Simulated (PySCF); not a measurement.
**Calculated NMR parameters of [SiH3]O[SiH]1OCCCO1**

```
Formula                               : C3H10O3Si2
SMILES                                : [SiH3]O[SiH]1OCCCO1
InChI                                 : InChI=1S/C3H10O3Si2/c7-6-8-4-2-1-3-5-8/h8H,1-3H2,7H3
Point group of the computed structure : C1
Degrees of unsaturation               : 1
Carbon signals                        : 2
Proton signals                        : 6
```

Mapped SMILES: `[SiH3:1][O:2][SiH:3]1[O:4][CH2:5][CH2:6][CH2:7][O:8]1`. Each H is labelled by its parent atom. Ha(C5), Ha(C6), Ha(C7) are cis to O2 on the ring; Hb(C5), Hb(C6), Hb(C7) are trans to O2 on the ring.

- GFN2-xTB geometry
- NMR shieldings at PBE0/pcSseg-1/GIAO
- run in PySCF
- relativity neglected, one conformer, no solvent model, rapidly exchanging positions averaged

Shifts are taken against calculated references (same method and geometry level): 1H (σ = 31.72 ppm) and 13C (σ = 186.93 ppm) and 29Si (σ = 349.16 ppm) against TMS; H2O for 17O (σ = 336.08 ppm).

```tsv
carbon	δC, type	δH (multiplicity)	HMBC from (2–3 bonds)	span of the C tensor (ppm)
C5/C7	68.6, CH2	Ha(C5) 4.41 (m); Hb(C5) 4.60 (m)	Hb(C5)/Hb(C7), Ha(C5)/Ha(C7), H(Si3), Hb(C6), Ha(C6)	56
C6	35.5, CH2	Ha(C6) 1.39 (m); Hb(C6) 2.01 (m)	Hb(C5)/Hb(C7), Ha(C5)/Ha(C7)	17
```

Other nuclei:
```json
{"atoms": "H(Si1)", "nucleus": "1H", "environment": "hydrogen on a silicon bonded to O", "δ (ppm)": "5.12", "σ (ppm)": "26.60"}
{"atoms": "H(Si3)", "nucleus": "1H", "environment": "hydrogen on a silicon bonded to 3 O, in a 6-membered ring", "δ (ppm)": "4.38", "σ (ppm)": "27.33"}
{"atoms": "Si1", "nucleus": "29Si", "environment": "silicon bonded to O, 3 H", "δ (ppm)": "-45.6", "σ (ppm)": "394.8"}
{"atoms": "Si3", "nucleus": "29Si", "environment": "silicon bonded to 3 O, H, in a 6-membered ring", "δ (ppm)": "-72.0", "σ (ppm)": "421.1"}
{"atoms": "O4/O8", "nucleus": "17O", "environment": "oxygen bonded to C, Si, in a 6-membered ring", "δ (ppm)": "60.9", "σ (ppm)": "275.2"}
{"atoms": "O2", "nucleus": "17O", "environment": "oxygen bonded to 2 Si", "δ (ppm)": "52.7", "σ (ppm)": "283.3"}
```

1. Carbon types of the structure: 3 × CH2, leaving 4 H on heteroatoms.
2. δC 68.6: sp3 CH2 bonded to O; deshielded by the electronegative neighbour.
3. δC 35.5: sp3 CH2 in a ring; saturated and bonded to C and H only.
4. δH 5.12: hydrogen on a silicon bonded to O.
5. δH 4.60, 4.41: hydrogen on an sp3 CH2 bonded to O; its carbon carries O, hence the downfield position.
6. δH 2.01, 1.39: hydrogen on an sp3 CH2 in a ring.

Shifts are as computed. Against solution values, carbons near 30 ppm lie about +3 ppm off and those near 130 ppm about +5 ppm. Of 1211 compounds with measured shifts, 218 miss one by over three times the rms of a fit or turn the order of signals round; such compounds aren't used in these exercises. Experimental scales use liquid or dissolved standards, which lie at an offset from isolated H2O (liquid H2O: subtract about 36 ppm). Multiplicities follow the n + 1 count of equivalent neighbours, as no J values were calculated; m marks all less simple cases, F and P coupling included.

The PBE0/pcSseg-1 NMR shielding run behind this (18 atoms in its input) took 69 s on one thread of Arm Neoverse N1, with a peak memory of 0.9 GiB. The host was shared with other jobs.
